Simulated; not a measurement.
`[OH][AlH][CH2][SeH]` + H₂ → `C[SeH]` + `[OH][AlH2]`  (hydrogenolysis of a C–Al bond)

Computed with an electronic-structure code on PBE0-D4/def2-TZVP structures; ΔE is electronic, products minus reactants. CBS: MP2 limit from def2 TZ/QZ plus the TZ coupled-cluster correction, frozen cores. This one scheme is used for every species. DFT in def2-TZVPP. B3LYP here is the variant with VWN-RPA as its local correlation; programs differ in this. HSE06 is defined as in plane-wave codes. For Se outer-core shells are correlated without core-valence functions, which leaves a few kJ/mol of doubt a bond. Scalar relativity is left out up to krypton. Each species was taken in one conformer, which may not be the lowest. Close contacts that the SMILES don't draw, and that count in the energies: Se···Al 2.72 Å in `[OH][AlH][CH2][SeH]`.

```tsv
level	ΔE (kJ/mol)	difference from CCSD(T)/CBS
LDA (SPW92)	5.7	6.4
PBE-D4	4.1	4.8
revPBE-D4	5.5	6.2
BLYP-D4	-3.2	-2.5
r2SCAN-D4	5.0	5.7
B97M-V	-16.2	-15.5
PBE0-D4	-1.3	-0.6
r2SCANh-D4	3.0	3.7
r2SCAN0-D4	0.1	0.8
HSE06-D4	-1.1	-0.4
BHLYP-D4	-12.8	-12.1
CAM-B3LYP-D4	-14.1	-13.4
ωB97X-V	-10.0	-9.3
ωB97M-V	-4.6	-3.9
B2PLYP	-11.7	-11.0
PBE-QIDH	-4.4	-3.7
PBE	-3.0	-2.3
revPBE	-7.8	-7.1
BLYP	-17.2	-16.5
PBE0	-7.6	-6.9
B3LYP	-18.7	-18.0
r2SCANh	1.1	1.8
r2SCAN0	-2.1	-1.4
HSE06	-7.1	-6.4
BHLYP	-24.0	-23.3
CAM-B3LYP	-20.8	-20.1
LC-ωPBE	-12.5	-11.8
HF/def2-SVP	-43.9	-43.2
MP2/def2-SVP	-9.2	-8.5
CCSD/def2-SVP	-20.1	-19.4
CCSD(T)/def2-SVP	-14.9	-14.2
HF/def2-TZVPP	-41.0	-40.3
MP2/def2-TZVPP	1.9	2.6
SCS-MP2/def2-TZVPP	-7.9	-7.2
CCSD/def2-TZVPP	-11.6	-10.9
CCSD(T)/def2-TZVPP	-4.4	-3.7
MP2/def2-QZVPP	3.8	4.5
HF/CBS(def2)	-41.7	-41.0
MP2/CBS(def2)	5.6	6.3
CCSD/CBS(def2)	-8.0	-7.3
CCSD(T)/CBS	-0.7	0
```

Largest T1 diagnostic among the species: 0.012.

The D4 term adds +11.4 kJ/mol with B3LYP and +6.2 kJ/mol with PBE0; it sums over pairs of atoms, weighted by their polarisabilities, and B3LYP, whose exchange is more repulsive, gets the larger term. Leaving LDA and LC-ωPBE aside and taking each functional with its dispersion term where it has one, the values spread over 21.6 kJ/mol, from B97M-V to revPBE-D4. LDA lies +8.7 kJ/mol from PBE without D4. In def2-TZVPP, CCSD(T) changes the Hartree–Fock value by +36.6 kJ/mol (the triples alone add +7.2 kJ/mol) and MP2 changes it by +42.9 kJ/mol.

CCSD(T)/CBS has its own doubt, a few kJ/mol and more with outer-core shells, so smaller differences from it don't rank the levels.

Wall-clock times of runs on species here (2 to 9 atoms): revPBE-D4/def2-TZVPP single point (4 runs), 0.1 to 2 s each; PBE-D4/def2-TZVPP single point (4 runs), 0.1 to 2.2 s each; LC-wPBE/def2-TZVPP single point (2 runs), 0.86 to 2.5 s each; r2SCAN-D4/def2-TZVPP single point (4 runs), 0.2 to 4.5 s each; PBE0-D4/def2-TZVP relaxation (4 runs), 0.15 to 23 s each; PBE0-D4/def2-TZVP vibrational analysis (4 runs), 0.15 s to 2 min each. They ran on 2 to 4 threads of Arm Neoverse V1 (where recorded). Some hosts were shared with other jobs. The program was a development build.
